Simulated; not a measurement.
Several starts with the same atoms were relaxed. GeF4. Multiplicity 1 throughout.

The numbers are results of PBE-D3(BJ)/def2-TZVP, restricted as run, not measurements.

```json
[
 {"": "A", "start": "square planar", "first stationary point": "first-order saddle (D4h; square planar; against the end: sorted bond angles differing by up to 71°)", "final structure": "same bonds, tetrahedral", "point group": "Td", "ΔE (kcal/mol)": "0.0"},
 {"": "B", "start": "trigonal monopyramidal", "first stationary point": "minimum", "final structure": "same bonds, tetrahedral", "point group": "Td", "ΔE (kcal/mol)": "0.0"},
 {"": "C", "start": "seesaw", "first stationary point": "minimum", "final structure": "same bonds, tetrahedral", "point group": "Td", "ΔE (kcal/mol)": "0.0"},
 {"": "D", "start": "square pyramidal with the centre at the apex", "first stationary point": "first-order saddle (D4h; square planar; against the end: sorted bond angles differing by up to 71°)", "final structure": "same bonds, tetrahedral", "point group": "Td", "ΔE (kcal/mol)": "0.0"},
 {"": "E", "start": "tetrahedral", "first stationary point": "minimum", "final structure": "same bonds, tetrahedral", "point group": "Td", "ΔE (kcal/mol)": "0.0"}
]
```

A symmetric start tends to keep its symmetry and may stop on a saddle point; such points were followed down their imaginary modes. ΔE is the electronic energy of the final structure above the lowest one found. Bonds are judged by distance (1.2 times the sum of covalent radii, 1.32 for bridging hydrogen, 1.5 where pieces are held stiffly; atoms across a flat four-ring of two O, N, S or halogen bridges, and doubly bridged s-block atoms, are not joined). An optimiser finds the nearest stationary point, so a lower structure may exist.
